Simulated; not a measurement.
**Molecular dynamics of C3H4Se**

input.yaml

```yaml
crystal:
  periodic: [false, false, false]
  atoms:
    - { symbol: C, position_ang: [-0.46544, 1.325238, -0.211749] }
    - { symbol: C, position_ang: [-0.12351, 0.044826, -0.272974] }
    - { symbol: C, position_ang: [0.510758, -1.051767, 0.430558] }
    - { symbol: Se, position_ang: [-0.194884, -1.486246, -1.406471] }
    - { symbol: H, position_ang: [-0.981302, 1.823498, -1.034852] }
    - { symbol: H, position_ang: [-0.230569, 1.911567, 0.682247] }
    - { symbol: H, position_ang: [1.604126, -1.076745, 0.510139] }
    - { symbol: H, position_ang: [-0.027179, -1.547571, 1.247303] }
basis:
  gaussian: { orbitals: def2-SVP }
hamiltonian:
  xc: b3lyp
  dispersion: d4
md:
  timestep: 4.0
  n_steps: 40
  ensemble: nvt_langevin
  temperature: 300.0
  initial_velocities: maxwell_boltzmann
  seed: 551594
  friction: 0.001
scf:
  lower_state_search: "off"
```

Launched with:

```bash
$ dft run input.yaml --threads 2 --pin off --max-ram 3072MiB --backend cpu --events-out ev --progress --plain --runs-dir out
```

It starts from a relaxed structure.

Output, in part (step lines, the closing report, with atoms numbered from 0):

```
md step     0: t =     0.00 fs  T =   262.5 K  F+E_penalty+E_count = -68515.13009251 eV  E_kin = 0.271446 eV  (16 SCF iters)
md step    11: t =    44.00 fs  T = 61226576.5 K  F+E_penalty+E_count = -68482.87188839 eV  E_kin = 63313.177751 eV  (249 SCF iters)
md step    12: t =    48.00 fs  T = 60741774.7 K  F+E_penalty+E_count = -68483.84212006 eV  E_kin = 62811.853864 eV  (277 SCF iters)
md step    13: t =    52.00 fs  T = 60255986.4 K  F+E_penalty+E_count = -68482.64426642 eV  E_kin = 62309.509921 eV  (174 SCF iters)
md step    14: t =    56.00 fs  T = 59775902.8 K  F+E_penalty+E_count = -68484.18980699 eV  E_kin = 61813.065060 eV  (156 SCF iters)
md step    15: t =    60.00 fs  T = 59303721.0 K  F+E_penalty+E_count = -68483.12657728 eV  E_kin = 61324.791278 eV  (77 SCF iters)
md step    16: t =    64.00 fs  T = 58838263.6 K  F+E_penalty+E_count = -68483.00950515 eV  E_kin = 60843.471078 eV  (125 SCF iters)
md step    17: t =    68.00 fs  T = 58366135.2 K  F+E_penalty+E_count = -68483.96642537 eV  E_kin = 60355.252603 eV  (157 SCF iters)
[... lines left out ...]
md step    37: t =   148.00 fs  T = 49738472.9 K  F+E_penalty+E_count = -68478.76793044 eV  E_kin = 51433.559597 eV  (71 SCF iters)
md step    38: t =   152.00 fs  T = 49347437.1 K  F+E_penalty+E_count = -68478.50755719 eV  E_kin = 51029.197367 eV  (71 SCF iters)
md step    39: t =   156.00 fs  T = 48960990.5 K  F+E_penalty+E_count = -68477.92109035 eV  E_kin = 50629.580646 eV  (66 SCF iters)
md step    40: t =   160.00 fs  T = 48565925.5 K  F+E_penalty+E_count = -68477.68005875 eV  E_kin = 50221.051814 eV  (88 SCF iters)
Total energy: -68477.68095946 eV, -2516.5083594211 hartree
Atom 0 at   -20.749670    49.540869  -312.214908 Å, force    -0.000004    -0.000006     0.000000 eV/Å
Atom 1 at    -3.036509    -1.101065     1.245505 Å, force     0.070576    -0.001015    -0.069417 eV/Å
Atom 2 at     1.094429    -0.107979    -1.934311 Å, force    -4.770677    -3.600056     1.420784 eV/Å
Atom 3 at    -0.427926    -1.258906    -1.482746 Å, force     4.700168     3.600405    -1.350507 eV/Å
Atom 4 at   -11.244345    18.041278   -18.542321 Å, force     0.000237    -0.000694     0.000730 eV/Å
Atom 5 at   260.547068  -601.327278  3741.809153 Å, force    -0.000000    -0.000000    -0.000000 eV/Å
Atom 6 at    50.589645    -0.008964     1.179861 Å, force    -0.000001     0.000002     0.000000 eV/Å
Atom 7 at    -2.432137    -7.499428     8.538312 Å, force    -0.000299     0.001363    -0.001590 eV/Å
Dipole moment:    -9.056315    17.496358  -111.474652 e Å
```

The steps, from the saved trajectory:

| time (fs) | T (K) | potential energy less start (eV) |
| --- | --- | --- |
| 0.0 | 262 | 0.000 |
| 4.0 | 234 | 0.125 |
| 8.0 | 783 | 0.972 |
| 12.0 | 4675 | 5.621 |
| 16.0 | 12765 | 15.404 |
| 20.0 | 10096 | 17.762 |
| 24.0 | 11378 | 21.324 |
| 28.0 | 10375 | 21.815 |
| 32.0 | 10073 | 22.232 |
| 36.0 | 12174 | 20.307 |
| 40.0 | 15202359 | 145.390 |
| 44.0 | 61226577 | 32.258 |
| 48.0 | 60741775 | 31.288 |
| 52.0 | 60255986 | 32.486 |
| 56.0 | 59775903 | 30.940 |
| 60.0 | 59303721 | 32.004 |
| 64.0 | 58838264 | 32.121 |
| 68.0 | 58366135 | 31.164 |
| 72.0 | 57905532 | 30.527 |
| 76.0 | 57450076 | 31.049 |
| 80.0 | 56999275 | 31.079 |
| 84.0 | 56542807 | 32.376 |
| 88.0 | 56087534 | 32.685 |
| 92.0 | 55638929 | 31.876 |
| 96.0 | 55196596 | 30.677 |
| 100.0 | 54757061 | 33.463 |
| 104.0 | 54323607 | 33.066 |
| 108.0 | 53885811 | 35.669 |
| 112.0 | 53462386 | 35.751 |
| 116.0 | 53037499 | 35.929 |
| 120.0 | 52618579 | 36.616 |
| 124.0 | 52192250 | 37.149 |
| 128.0 | 51774970 | 37.215 |
| 132.0 | 51362312 | 36.808 |
| 136.0 | 50950716 | 36.304 |
| 140.0 | 50534388 | 36.672 |
| 144.0 | 50132064 | 37.130 |
| 148.0 | 49738473 | 36.362 |
| 152.0 | 49347437 | 36.623 |
| 156.0 | 48960991 | 37.209 |
| 160.0 | 48565925 | 37.450 |

The run went to its last step. The temperature shot up to 6.1e+07 K, far beyond the bath's, so the integration failed: the time step of 4 fs is too long for the fastest motions that this run met, and the later frames carry no physical meaning.

Parted: C1–C2 1.33 → 318.02 Å, C1–H5 1.09 → 295.51 Å, C1–H6 1.09 → 4115.56 Å, C2–C3 1.45 → 5.31 Å, C2–Se4 1.91 → 3.78 Å, C3–H7 1.10 → 49.59 Å. It ends as C + C + CSe + H + H + H + H. Pairs count as bonded within 1.25 times the sum of covalent radii (0.12 Å more for H–H).

Last frame:

```xyz
8
Properties=species:S:1:pos:R:3
C -20.750 49.541 -312.215
C -3.037 -1.101 1.246
C 1.094 -0.108 -1.934
Se -0.428 -1.259 -1.483
H -11.244 18.041 -18.542
H 260.547 -601.327 3741.809
H 50.590 -0.009 1.180
H -2.432 -7.499 8.538
```

The run took 2.7 min on 2 threads of Arm Neoverse N1 (shared host), peak memory 0.22 GiB.
